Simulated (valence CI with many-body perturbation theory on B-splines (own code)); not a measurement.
Hyperfine factors and g values of Rg³⁸⁺

Calculated by configuration interaction combined with many-body perturbation theory (CI+MBPT): five valence electrons over a frozen Dirac-Fock core [Xe] 4f14, radial functions for each j: 7 s, 7 p, 8 d, 6 f, 4 g, 1 h, with the one-electron correlation potential Σ1, the two-electron term Σ2, the three-electron term Σ3, Breit, model QED; selected CI, second order for the rest, scaled by the run's own slope (own B-spline code, finite nucleus).

The last digits are not significant, and no measured levels were compared; by estimate large intervals hold to a few tenths of a per cent, small ones and those within an open d or f shell to about a per cent. Excitations out of the core, of the other parity, are not computed and may begin above about 128 eV (a cautious bound); beyond it only levels of the ground parity were kept, without lifetimes. The start configuration was taken from a lighter ion of the sequence.

A/g_I is the dipole constant over the nuclear g factor μ/I (μ in nuclear magnetons, uniformly magnetised nucleus), B/Q the quadrupole constant per barn. Both hold the static response of the core; the bare values leave it out. Large factors of s and p1/2 electrons are usually good to 5 to 10 %; those of open d and f shells near neutrality can be off by tens of per cent, and small factors of p3/2, d and f electrons come from cancelling terms and can be off by a factor of two or in sign, in half-filled shells by more. B is blank for J = 1/2, where it vanishes, and for nearly pure S terms. Energies count from the lowest level.

Levels are named by their leading jj configuration (3d3/2^4 stands for four electrons in 3d with j = 3/2), which in mixed levels can hold well under half, so a name can repeat and another be missing. Letters in brackets count levels of one name in rising energy.

| Level | E (eV) | g | A/g_I (MHz) | A/g_I bare | B/Q (MHz/b) | B/Q bare |
| --- | --- | --- | --- | --- | --- | --- |
| (5d3/2^4 5d5/2) J=5/2 | 0.00 | 1.242 | 8310 | 12200 | 28100 | 24900 |
| (5d3/2^3 5d5/2^2) J=5/2 [a] | 32.87 | 1.330 | 2010 | 6300 | 8210 | 6940 |
| (5d3/2^3 5d5/2^2) J=7/2 [a] | 36.50 | 1.176 | 10800 | 13700 | 35400 | 32400 |
| (5d3/2^3 5d5/2^2) J=3/2 [a] | 37.02 | 1.127 | 15800 | 19000 | 26100 | 23800 |
| (5d3/2^3 5d5/2^2) J=11/2 | 37.44 | 1.097 | 16500 | 19000 | -7110 | -7670 |
| (5d3/2^3 5d5/2^2) J=9/2 | 38.85 | 1.134 | 13900 | 16700 | 32700 | 29700 |
| (5d3/2^3 5d5/2^2) J=5/2 [b] | 39.96 | 1.124 | 14700 | 17400 | -2950 | -2480 |
| (5d3/2^3 5d5/2^2) J=7/2 [b] | 41.24 | 1.060 | 18900 | 21200 | -39600 | -36300 |
| (5d3/2^3 5d5/2^2) J=1/2 | 41.27 | 1.720 | -19300 | -11200 |  |  |
| (5d3/2^3 5d5/2^2) J=3/2 [b] | 46.97 | 0.810 | 33800 | 34000 | -37100 | -34000 |
| (5d3/2^2 5d5/2^3) J=5/2 [a] | 68.98 | 1.346 | -501 | 3380 | 1070 | 994 |
| (5d3/2^2 5d5/2^3) J=7/2 [a] | 71.91 | 1.214 | 8590 | 11800 | -427 | -391 |
| (5d3/2^2 5d5/2^3) J=11/2 | 72.52 | 1.099 | 15900 | 18300 | 190 | 198 |
| (5d3/2^2 5d5/2^3) J=9/2 [a] | 72.90 | 1.147 | 12900 | 15600 | -1950 | -1790 |
| (5d3/2^2 5d5/2^3) J=1/2 [a] | 73.97 | 0.422 | 60000 | 57900 |  |  |
| (5d3/2^2 5d5/2^3) J=13/2 | 74.53 | 1.073 | 17700 | 19900 | -46.3 | -11.7 |
| (5d3/2^2 5d5/2^3) J=3/2 [a] | 74.76 | 1.163 | 12200 | 15100 | -110 | -196 |
| (5d3/2^2 5d5/2^3) J=5/2 [b] | 74.97 | 1.020 | 20900 | 22800 | -2230 | -1940 |
| (5d3/2^2 5d5/2^3) J=9/2 [b] | 77.05 | 1.109 | 15400 | 17800 | 575 | 543 |
| (5d3/2^2 5d5/2^3) J=7/2 [b] | 77.60 | 0.989 | 23100 | 24800 | -822 | -701 |
| (5d3/2^2 5d5/2^3) J=5/2 [c] | 77.94 | 1.057 | 18700 | 20700 | 1610 | 1370 |
| (5d3/2^2 5d5/2^3) J=3/2 [b] | 77.99 | 0.871 | 30400 | 31200 | 2090 | 2010 |
| (5d3/2^2 5d5/2^3) J=1/2 [b] | 79.92 | 1.743 | -24400 | -17200 |  |  |
| (5d3/2^2 5d5/2^3) J=7/2 [c] | 80.33 | 1.033 | 20300 | 22300 | 355 | 285 |
| (5d3/2^2 5d5/2^3) J=9/2 [c] | 82.95 | 1.106 | 15600 | 18000 | 5230 | 4950 |
| (5d3/2^2 5d5/2^3) J=3/2 [c] | 87.00 | 1.184 | 10600 | 13700 | -4400 | -4090 |
| (5d3/2^2 5d5/2^3) J=5/2 [d] | 88.62 | 1.182 | 10700 | 13700 | 4040 | 3840 |
| (5d3/2 5d5/2^4) J=5/2 [a] | 108.84 | 1.265 | 4130 | 7260 | -9750 | -8430 |
| (5d3/2 5d5/2^4) J=7/2 [a] | 111.91 | 1.186 | 10500 | 13500 | -37500 | -34400 |
| (5d3/2 5d5/2^4) J=3/2 [a] | 112.57 | 1.032 | 18700 | 20000 | -26800 | -24500 |
| (5d3/2 5d5/2^4) J=11/2 | 112.88 | 1.079 | 17000 | 19200 | 6840 | 7450 |
| (5d3/2 5d5/2^4) J=9/2 | 114.57 | 1.122 | 14400 | 16800 | -36300 | -33100 |
| (5d3/2 5d5/2^4) J=5/2 [b] | 115.88 | 1.114 | 14900 | 17300 | 5300 | 4740 |
| (5d3/2 5d5/2^4) J=7/2 [b] | 116.85 | 1.029 | 20100 | 21800 | 42700 | 39200 |
| (5d3/2 5d5/2^4) J=1/2 | 118.36 | 1.436 | -11300 | -8670 |  |  |
| (5d3/2 5d5/2^4) J=3/2 [b] | 123.73 | 0.851 | 32700 | 33600 | 40400 | 37200 |
| (5d5/2^5) J=5/2 | 151.28 | 1.169 | 10500 | 13000 | -33800 | -30300 |

Time and hardware: the calculation behind this took 9.1 min of wall time on one thread of Intel Xeon at 2.3 GHz. The host was shared with other jobs, which can slow a run.
